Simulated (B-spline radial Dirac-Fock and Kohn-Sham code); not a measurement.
**U: scattering cross sections and density moments**

System: neutral uranium, configuration [Rn] 5f1 6d3 7s2 (an excited configuration).

Model: Dirac-Fock densities. Program: a radial atomic solver.

```
Sum of ⟨r⟩                          : 60.01 bohr
Sum of ⟨r²⟩                         : 109.9 bohr²
Sum of ⟨1/r⟩                        : 786.09 per bohr
Langevin diamagnetic susceptibility : -87.1 × 10⁻⁶ cm³/mol
Lamb shielding (α²/3)Σ⟨1/r⟩         : 13950 ppm
```

Coherent scattering is the Thomson cross section weighted by f₀², without anomalous dispersion; incoherent scattering is Klein-Nishina weighted by S. The Lamb formula is the non-relativistic shielding expression. Electron correlation is left out.

```tsv
hν (keV)	coherent (b)	incoherent (b)	incoherent per electron (b)
5	3465	10.43	0.113
8.0478	2574	15.11	0.164
10	2167	17.57	0.191
30	625.4	30.99	0.337
100	99.47	37.67	0.409
200	29.78	34.30	0.373
500	5.534	25.84	0.281
1000	1.463	19.20	0.209
```

Incoherent scattering overtakes coherent scattering between 100 and 200 keV.

Values without a named source are computed, but for edge energies of neutral atoms, which are taken from tables.
